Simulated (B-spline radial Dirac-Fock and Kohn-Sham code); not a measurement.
X-ray form factors of radon in several charge states

Model: relativistic Hartree-Fock (Dirac-Fock) wave functions, averaged over the configuration. Program: a radial finite-basis atomic code.

Configurations: Rn¹⁸⁺ [Xe] 4f14; Rn¹⁹⁺ [Kr] 4d10 4f14 5s2 5p5; Rn²⁰⁺ [Kr] 4d10 4f14 5s2 5p4; Rn²⁴⁺ [Kr] 4d10 4f14 5s2; Rn²⁵⁺ [Kr] 4d10 4f14 5s1. The first column is f₀ of Rn¹⁸⁺, the others are differences from it.

```tsv
s (Å⁻¹)	Rn¹⁸⁺	Δ Rn¹⁹⁺	Δ Rn²⁰⁺	Δ Rn²⁴⁺	Δ Rn²⁵⁺
0	68.000	-1.000	-2.000	-6.000	-7.000
0.05	67.785	-0.985	-1.970	-5.917	-6.906
0.1	67.149	-0.941	-1.884	-5.672	-6.629
0.15	66.116	-0.871	-1.746	-5.282	-6.186
0.2	64.724	-0.780	-1.566	-4.771	-5.606
0.25	63.023	-0.673	-1.356	-4.170	-4.922
0.3	61.070	-0.559	-1.129	-3.514	-4.172
0.35	58.925	-0.442	-0.897	-2.838	-3.397
0.4	56.649	-0.329	-0.672	-2.175	-2.633
0.45	54.297	-0.225	-0.465	-1.555	-1.914
0.5	51.921	-0.135	-0.282	-1.000	-1.265
0.6	47.260	0.000	-0.009	-0.141	-0.245
0.7	42.903	+0.072	+0.139	+0.357	+0.369
0.8	38.963	+0.091	+0.183	+0.541	+0.618
0.9	35.461	+0.077	+0.158	+0.503	+0.604
1	32.366	+0.048	+0.101	+0.346	+0.439
1.1	29.633	+0.017	+0.038	+0.156	+0.223
1.2	27.216	-0.007	-0.013	-0.011	+0.024
1.4	23.202	-0.030	-0.061	-0.190	-0.209
1.6	20.132	-0.027	-0.055	-0.186	-0.227
```

Values without a named source are computed, but for edge energies of neutral atoms, which are taken from tables.
